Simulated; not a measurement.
Reaction (ligand exchange at the Si–C bond): `N[SiH](O)C=S` + CH₃NH₂ → `CN[SiH](N)O` + `C=S`

Program: an electronic-structure code. Geometries: PBE0-D4/def2-TZVP. ΔE: electronic, gas phase. CCSD(T)/CBS is the MP2 limit (def2-TZVPP, def2-QZVPP) plus CCSD(T) − MP2 in def2-TZVPP, frozen cores. This one scheme is used for every species. DFT in def2-TZVPP. One conformer a species, not always the lowest.

| species | r2SCAN energy (Eh) |
| --- | --- |
| `N[SiH](O)C=S` | -858.78649 |
| CH₃NH₂ | -95.83545 |
| `CN[SiH](N)O` | -517.21264 |
| `C=S` | -437.43397 |

Problem. Work out ΔE.

Solution. ΔE = (-517.21264) + (-437.43397) − (-858.78649) − (-95.83545) = -0.02467 Eh = -64.8 kJ/mol. CCSD(T)/CBS gives -65.5 kJ/mol.

Largest T1 diagnostic among the species: 0.016.

From PBE to PBE0 (25 % exact exchange), in def2-TZVPP and without D4, ΔE moves by −4.0 kJ/mol. In def2-TZVPP, CCSD(T) changes the Hartree–Fock value by +5.5 kJ/mol (the triples alone add +1.7 kJ/mol) and MP2 changes it by +4.6 kJ/mol.

Wall-clock times of runs on species here (4 to 13 atoms): PBE0-D4/def2-TZVPP single point (4 runs), 0.6 to 3.3 s each; CCSD(T)/def2-TZVPP single point (4 runs), 1.8 s to 4.5 min each. They ran on 2 to 4 threads of Arm Neoverse V1 (where recorded). Some hosts were shared, and the program was a development build.
